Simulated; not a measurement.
Consider the substitution at a C–C bond: `NCC[CH2][AlH2]` + `BO` → `BO[CH2][AlH2]` + `CCN`.

Program: an electronic-structure code. Geometries: PBE0-D4/def2-TZVP. ΔE: electronic, gas phase. CCSD(T)/CBS adds triple-zeta CCSD(T) − MP2 to the extrapolated MP2 energy (def2 sets, frozen cores). This one scheme is used for every species. Functionals use def2-TZVPP. B3LYP here is the variant with VWN-RPA as its local correlation; programs differ in this. Each species was taken in one conformer, which may not be the lowest.

`NCC[CH2][AlH2]`:

```xyz
15

N     1.687    0.966   -1.253
C     0.436    0.706   -0.596
C     0.614    0.095    0.781
C    -0.746   -0.243    1.396
Al   -1.724   -1.221   -0.001
H     2.213    0.114   -1.398
H     1.564    1.417   -2.150
H    -0.122    1.644   -0.513
H    -0.232    0.024   -1.197
H     1.204    0.781    1.398
H     1.211   -0.820    0.678
H    -0.621   -0.826    2.313
H    -1.275    0.674    1.679
H    -3.140   -0.755   -0.560
H    -1.067   -2.555   -0.577
```

`BO`:

```xyz
5

B    -0.163    0.167   -0.350
O     0.052    0.045    0.975
H    -0.891    1.050   -0.700
H     0.360   -0.585   -1.127
H     0.642   -0.677    1.202
```

`BO[CH2][AlH2]`:

Z-matrix (Å, degrees):
```
C
O 1 1.429
Al 1 1.979 2 112.7
H 1 1.100 2 110.1 3 -124.1
H 1 1.097 2 107.5 3 121.3
B 2 1.337 1 122.8 3 113.5
H 3 1.588 1 117.6 2 169.9
H 3 1.584 1 120.4 2 -11.2
H 6 1.205 2 120.2 1 0.8
H 6 1.197 2 117.0 1 -179.1
```

`CCN`:

Cartesian coordinates in Å:
```
C 0.420 -0.053 0.986
C 0.369 -0.054 -0.535
N -0.949 0.125 -1.122
H 1.442 -0.192 1.352
H -0.196 -0.857 1.399
H 0.047 0.894 1.388
H 0.778 -0.995 -0.916
H 1.019 0.735 -0.926
H -1.353 1.003 -0.818
H -1.577 -0.605 -0.808
```

| level | ΔE (kJ/mol) | difference from CCSD(T)/CBS |
| --- | --- | --- |
| PBE-D4 | 57.1 | -1.7 |
| r2SCAN-D4 | 58.9 | 0.1 |
| ωB97X-V | 53.4 | -5.4 |
| r2SCAN | 57.4 | -1.4 |
| PBE0 | 56.2 | -2.6 |
| B3LYP | 41.2 | -17.6 |
| SCS-MP2/def2-TZVPP | 56.9 | -1.9 |
| CCSD/def2-TZVPP | 55.8 | -3.0 |
| SCS-MP2/def2-QZVPP | 57.3 | -1.5 |
| CCSD/CBS(def2) | 56.8 | -2.0 |
| CCSD(T)/CBS | 58.8 | 0 |

Largest T1 diagnostic among the species: 0.014.

The D4 term adds +7.2 kJ/mol with B3LYP and +4.1 kJ/mol with PBE0; it sums over pairs of atoms, weighted by their polarisabilities, and B3LYP, whose exchange is more repulsive, gets the larger term. From PBE to PBE0 (25 % exact exchange), in def2-TZVPP and without D4, ΔE moves by +3.7 kJ/mol. In def2-TZVPP, CCSD(T) changes the Hartree–Fock value by +17.7 kJ/mol (the triples alone add +2.0 kJ/mol) and MP2 changes it by +24.9 kJ/mol.

CCSD(T)/CBS has its own doubt, a few kJ/mol and more with outer-core shells, so smaller differences from it don't rank the levels.

Wall times of runs on species here (5 to 15 atoms): PBE-D4/def2-TZVPP single point (4 runs), 0.75 to 4.4 s each on 2 to 4 threads; r2SCAN-D4/def2-TZVPP single point (4 runs), 1.5 to 7 s each on 2 to 4 threads; wB97X-V/def2-TZVPP single point (4 runs), 2.3 to 12 s each on 2 to 4 threads; MP2/def2-QZVPP single point (3 runs), 8.5 to 39 s each on 2 to 4 threads; CCSD(T)/def2-QZVPP single point, 37 s on 2 threads; CCSD(T)/def2-TZVPP single point (4 runs), 2.5 s to 18 min each on 2 to 4 threads. They ran on Arm Neoverse V1 or Intel Xeon Platinum 8259CL (where recorded). Some hosts were shared, so the times are rough. The program was a development build.
